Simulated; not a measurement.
Coulomb parameter of the 6d shell of the bohrium ion Bh3+ in the model configuration [Rn] 5f14 6d3 7s1, as a second difference U = [E(n + 0.5) + E(n - 0.5) - 2 E(n)] / (0.5)^2 with all orbitals relaxed. "Bare": the charge of the atom changes with n. "Screened": the 7s shell takes up the change at fixed total charge, which measures U(6d,6d) + U(7s,7s) - 2 U(6d,7s). All-electron calculation, scalar-relativistic Kohn-Sham, r2SCAN, spin-unpolarised, spherical densities, finite nucleus; meta-GGA in the generalised Kohn-Sham scheme; Fermi nuclear charge, rms radius 5.97 fm (estimated from 0.836 A^(1/3) + 0.57 fm). Program: a radial shooting solver on a logarithmic mesh with Libxc functionals.

[
 {"case": "start", "configuration": "[Rn] 5f14 6d3 7s1", "E - E(n) (eV)": "0.000"},
 {"case": "bare +0.5", "configuration": "[Rn] 5f14 6d3.5 7s1", "E - E(n) (eV)": "-14.768"},
 {"case": "bare -0.5", "configuration": "[Rn] 5f14 6d2.5 7s1", "E - E(n) (eV)": "17.539"},
 {"case": "screened +0.5", "configuration": "[Rn] 5f14 6d3.5 7s0.5", "E - E(n) (eV)": "-0.169"},
 {"case": "screened -0.5", "configuration": "[Rn] 5f14 6d2.5 7s1.5", "E - E(n) (eV)": "0.216"}
]

U(bare) = 11.082 eV, U(screened by 7s) = 0.189 eV, against the Slater integral F0(6d,6d) = 13.163 eV with frozen orbitals.

Timing: 5 timed runs behind this needed 0.13 to 0.18 s of wall time each (median 0.16 s), on one thread (processor not recorded).
